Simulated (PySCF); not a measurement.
C2H10BN, neutral, multiplicity 1. Atoms are numbered in the order given.

```xyz
14

B      1.5766    -0.1163     0.0000
H      2.0605     0.3631    -1.0281
H      1.5650    -1.3508     0.0000
H      2.0605     0.3631     1.0281
C     -0.7022    -0.0998    -1.2261
N      0.0012     0.3382     0.0000
C     -0.7022    -0.0998     1.2261
H     -1.7581     0.2416    -1.2328
H     -0.6658    -1.2045    -1.2676
H     -0.1639     0.2968    -2.1052
H      0.0242     1.3689     0.0000
H     -1.7581     0.2416     1.2328
H     -0.6658    -1.2045     1.2676
H     -0.1639     0.2968     2.1052
```

Coordinates come from a PBE-D3(BJ)/def2-SVP optimisation. The isomer is the one that the SMILES or the coordinates give; other isomers of the formula were not compared.

The numbers are results of PBE/pcSseg-1 run with PySCF, not measurements.

GIAO shieldings, no solvent; atoms alike by connectivity are averaged. δ = σ(ref) − σ: ¹¹B against BF3 (σ = 83.9 ppm); ¹H against TMS (σ = 31.49 ppm); ¹³C against TMS (σ = 182.0 ppm); ¹⁵N against NH3 (σ = 267.0 ppm), references at their B3LYP-D3(BJ)/def2-TZVP geometries, non-relativistic.

```csv
atoms,nucleus,count,δ (ppm)
B1,¹¹B,1,-28.1
H11,¹H,1,3.32
"H8, H9, H10, H12, H13, H14",¹H,6,…
"H2, H3, H4",¹H,3,…
"C5, C7",¹³C,2,…
N6,¹⁵N,1,71.2
```

Question: Fill in the missing entries. (An estimate is asked for; the answer gives what the named calculation found.)

Answer: 
- H2, H3, H4, δ (ppm): 2.60
- C5, C7, δ (ppm): 50.9
- H8, H9, H10, H12, H13, H14, δ (ppm): 2.98
